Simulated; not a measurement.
`C[Si](C)(N)F` + HCl → `C[Si](N)(F)Cl` + CH₄ at 600 K and 1 bar (ligand exchange at the Si–C bond).

Computed with an electronic-structure code on PBE0-D4/def2-TZVP structures; ΔE is electronic, products minus reactants. CCSD(T)/CBS is the MP2 limit (def2-TZVPP, def2-QZVPP) plus CCSD(T) − MP2 in def2-TZVPP, frozen cores. This one scheme is used for every species. One conformer a species, not always the lowest.

```json
{"species": "`C[Si](C)(N)F`", "CCSD(T)/CBS energy (Eh)": "-524.63708", "H − E (kJ/mol)": "343.1", "S (J/(mol·K))": "466.7"}
{"species": "HCl", "CCSD(T)/CBS energy (Eh)": "-460.38127", "H − E (kJ/mol)": "35.4", "S (J/(mol·K))": "207.2"}
{"species": "`C[Si](N)(F)Cl`", "CCSD(T)/CBS energy (Eh)": "-944.59780", "H − E (kJ/mol)": "242.5", "S (J/(mol·K))": "447.2"}
{"species": "CH₄", "CCSD(T)/CBS energy (Eh)": "-40.46206", "H − E (kJ/mol)": "140.4", "S (J/(mol·K))": "215.7"}
```

H − E and S are ideal-gas, rigid-rotor, harmonic terms from PBE0-D4/def2-TZVP, for one conformer and one mirror image of each species. 1 Eh = 2625.50 kJ/mol, R = 8.31446 J/(mol·K).

Q: By hand: ΔE, ΔH, ΔS and ΔG.

A: ΔE = (-944.59780) + (-40.46206) − (-524.63708) − (-460.38127) = -0.04151 Eh = -109.0 kJ/mol. Δ(H − E) = 242.5 + 140.4 − 343.1 − 35.4 = 4.4, so ΔH = -104.6 kJ/mol. ΔS = 447.2 + 215.7 − 466.7 − 207.2 = -11.0 J/(mol·K). ΔG = -104.6 − 600 × (-11.0)/1000 = -98.0 kJ/mol.

Q: By hand: the equilibrium constant, and the temperature at which ΔG would vanish if ΔH and ΔS stayed fixed.

A: log₁₀ K = −ΔG/(RT ln 10) = 8.5. ΔG = 0 at ΔH/ΔS = 9509 K, far beyond where these terms or the molecules hold.

The number of gas molecules stays the same, so ΔS is small and ΔH decides. A doubt of 5 kJ/mol in ΔE shifts log₁₀ K by 0.4 here. Other conformers and mirror images would add mixing entropy, several J/(mol·K) or more a flexible species. These are equilibria of isolated gas molecules and say nothing of rates. Largest T1 diagnostic: 0.010 (customary marks: 0.02 for closed shells, 0.045 for open ones).

Wall times of runs on species here (2 to 13 atoms): PBE0-D4/def2-TZVPP single point (4 runs), 0.2 to 4.6 s each on 2 to 4 threads; CCSD(T)/def2-QZVPP single point (2 runs), 0.95 to 4.8 s each on 2 threads; PBE0-D4/def2-TZVP relaxation (4 runs), 0.65 to 48 s each on 2 to 4 threads; MP2/def2-QZVPP single point (2 runs), 20 to 32 s each on 4 threads; CCSD(T)/def2-TZVPP single point (4 runs), 0.25 s to 2.1 min each on 2 to 4 threads; PBE0-D4/def2-TZVP vibrational analysis (4 runs), 1.5 s to 3.4 min each on 2 to 4 threads. The processor was Intel Xeon at 2.8 GHz (where recorded). Some hosts were shared, and the program was a development build.
